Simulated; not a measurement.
Reaction (germylene formation by 1,1-elimination): `[CH3][GeH2][AlH][C]#N` → `[CH3][AlH][C]#N` + `[GeH2]`

Calculated with an electronic-structure code (gas phase, PBE0-D4/def2-TZVP geometries, no zero-point term in ΔE). CCSD(T)/CBS is the MP2 limit (def2-TZVPP, def2-QZVPP) plus CCSD(T) − MP2 in def2-TZVPP, frozen cores. This one scheme is used for every species. DFT in def2-TZVPP. HSE06 is defined as in plane-wave codes. For Ge outer-core shells are correlated without core-valence functions, which leaves a few kJ/mol of doubt a bond. Scalar relativity is left out up to krypton. One conformer a species, not always the lowest.

| level | ΔE (kJ/mol) |
| --- | --- |
| HSE06-D4 | 188.1 |
| BHLYP | 157.9 |
| HF/def2-TZVPP | 144.0 |
| SCS-MP2/def2-QZVPP | 178.1 |

**Question.** What does CCSD(T)/CBS give? (Best estimate.)

**Answer.** Computed: +178.8 kJ/mol. The listed levels differ from it by 9.3, -20.9, -34.8, -0.7 kJ/mol.

Largest T1 diagnostic among the species: 0.012.

From PBE to PBE0 (25 % exact exchange), in def2-TZVPP and without D4, ΔE moves by +8.4 kJ/mol. Leaving LDA and LC-ωPBE aside and taking each functional with its dispersion term where it has one, the values, not all of them listed here, spread over 47.4 kJ/mol, from BLYP-D4 to PBE-QIDH. LDA lies +39.1 kJ/mol from PBE without D4. The D4 term adds +11.7 kJ/mol with B3LYP and +6.6 kJ/mol with PBE0; it sums over pairs of atoms, weighted by their polarisabilities, and B3LYP, whose exchange is more repulsive, gets the larger term.

B3LYP here is the variant with VWN-RPA as its local correlation; programs differ in this.

CCSD(T)/CBS has its own doubt, a few kJ/mol and more with outer-core shells, so smaller differences from it don't rank the levels.

Wall-clock times of runs on species here (3 to 11 atoms): BLYP-D4/def2-TZVPP single point (3 runs), 0.45 to 2 s each; LC-wPBE/def2-TZVPP single point (2 runs), 2.5 to 2.7 s each; PBE0-D4/def2-TZVP relaxation (3 runs), 2.7 to 29 s each; PBE0-D4/def2-TZVP vibrational analysis (3 runs), 3 s to 2.4 min each. They ran on 2 to 4 threads of AMD EPYC 7R13 or Intel Xeon Platinum 8375C (where recorded). Some hosts were shared with other jobs. The program was a development build.
